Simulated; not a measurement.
The uranium ion U+, 91 electrons, occupied as [Rn] 5f3 7s2.

Method: Dirac Kohn-Sham, PBE, spin-unpolarised, spherical densities, point nucleus; open shells fill j = l - 1/2 first; computed with a radial shooting solver on a logarithmic mesh with Libxc functionals.

Energy parts (eV):
part                       energy
total                  -764169.93
kinetic                 937916.01
electron-nucleus      -1973419.34
Hartree                 284353.36
exchange-correlation    -13019.97

Orbitals (lengths in bohr, moments of r in powers of bohr; <r^-3> diverges for s and p1/2):
| orbital | occ. | eigenvalue (eV) | <r^4> | <r^-3> | <r^2> | small-component weight |
|---|---|---|---|---|---|---|
| 1s1/2 | 2 | -115842.2 | 1.953e-07 | - | 0.0002613 | 1.28e-01 |
| 2s1/2 | 2 | -21639.03 | 0.00002653 | - | 0.003852 | 3.01e-02 |
| 2p1/2 | 2 | -20859.88 | 0.00001520 | - | 0.002656 | 3.02e-02 |
| 2p3/2 | 4 | -17030.03 | 0.00002872 | 35330 | 0.003822 | 2.55e-02 |
| 3s1/2 | 2 | -5467.009 | 0.0009441 | - | 0.02492 | 1.03e-02 |
| 3p1/2 | 2 | -5114.235 | 0.0008018 | - | 0.02240 | 1.03e-02 |
| 3p3/2 | 4 | -4231.751 | 0.001275 | 8762 | 0.02853 | 8.89e-03 |
| 3d3/2 | 4 | -3675.739 | 0.0008072 | 1559 | 0.02141 | 8.79e-03 |
| 3d5/2 | 6 | -3496.820 | 0.0009218 | 1200 | 0.02304 | 8.44e-03 |
| 4s1/2 | 2 | -1398.046 | 0.01918 | - | 0.1157 | 3.74e-03 |
| 4p1/2 | 2 | -1239.357 | 0.01957 | - | 0.1155 | 3.64e-03 |
| 4p3/2 | 4 | -1009.308 | 0.02984 | 2310 | 0.1430 | 3.11e-03 |
| 4d3/2 | 4 | -757.3547 | 0.03137 | 385.4 | 0.1425 | 2.90e-03 |
| 4d5/2 | 6 | -715.0758 | 0.03525 | 288.7 | 0.1513 | 2.77e-03 |
| 4f5/2 | 6 | -384.0496 | 0.03778 | 71.14 | 0.1453 | 2.43e-03 |
| 4f7/2 | 8 | -373.0376 | 0.03999 | 66.58 | 0.1496 | 2.38e-03 |
| 5s1/2 | 2 | -315.7736 | 0.3487 | - | 0.4985 | 1.20e-03 |
| 5p1/2 | 2 | -254.3204 | 0.4206 | - | 0.5426 | 1.10e-03 |
| 5p3/2 | 4 | -199.9937 | 0.6477 | 543.3 | 0.6729 | 9.23e-04 |
| 5d3/2 | 4 | -110.3329 | 1.112 | 74.65 | 0.8573 | 7.30e-04 |
| 5d5/2 | 6 | -102.2906 | 1.267 | 55.12 | 0.9139 | 6.91e-04 |
| 5f5/2 | 3 | -10.8177 | 15.40 | 5.773 | 2.604 | 2.98e-04 |
| 5f7/2 | 0 | -9.9773 | 17.92 | 5.233 | 2.781 | 2.83e-04 |
| 6s1/2 | 2 | -54.8568 | 8.411 | - | 2.423 | 2.92e-04 |
| 6p1/2 | 2 | -37.1240 | 13.70 | - | 3.043 | 2.32e-04 |
| 6p3/2 | 4 | -28.1807 | 23.53 | 85.91 | 3.968 | 1.79e-04 |
| 7s1/2 | 2 | -9.8920 | 340.8 | - | 15.29 | 4.64e-05 |

The highest occupied level is 7s1/2 at -9.892 eV. The configuration is held as typed, so some empty levels lie below it. The density falls to 0.001 e/bohr^3 at r = 4.98 bohr. For comparison, the ionisation energy in NIST's Atomic Spectra Database is 11.6 eV (measured). In exact Kohn-Sham theory the highest level is minus the ionisation energy, but local and semilocal functionals leave it too shallow, through self-interaction and a potential that decays too fast; potentials with the right tail come closer.

Beside tabulated values, note that spin-unpolarised runs miss the spin-polarisation part of the exchange energy of open shells.

The calculation behind this took 0.31 s on one thread (processor not recorded).
